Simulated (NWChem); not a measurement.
System: C₃H₃NOSi; SMILES C1=C(C#N)O[SiH2]1

```xyz
9

N     -0.0997    -3.0497     0.0000
C     -0.0291    -1.8782     0.0000
C      0.0912    -0.4480     0.0000
C      1.2071     0.3478     0.0000
Si    -0.0269     1.7387     0.0000
O     -1.0712     0.3081     0.0000
H      2.2617     0.0574     0.0000
H     -0.2195     2.5611     1.2366
H     -0.2195     2.5611    -1.2366
```
Atoms are numbered in this order, from 1.

Computed with NWChem. Pople sets run with spherical d functions. The geometry was optimised at PBE-D3(BJ)/def2-SVP. Atomic charges in e: unrestrained fits to the electrostatic potential beside Mulliken populations; buried atoms are poorly determined by the fit.

For level B3LYP/def2-SVP:

```
Item          Value
------------  -----
Mulliken N1    0.10
Mulliken C2   -0.07
Mulliken C3    0.14
Mulliken C4   -0.24
ESP Si5        0.80
Mulliken Si5   0.65
```

### Question
Estimate the same quantities for level Hartree-Fock/6-31G*.

### Answer
The Mulliken N1 is -0.38. The Mulliken C2 comes out as 0.23. The Mulliken C3 comes out as 0.49 and the Mulliken C4 is -0.54. The ESP Si5 is 0.93 and the Mulliken Si5 comes out as 1.00.
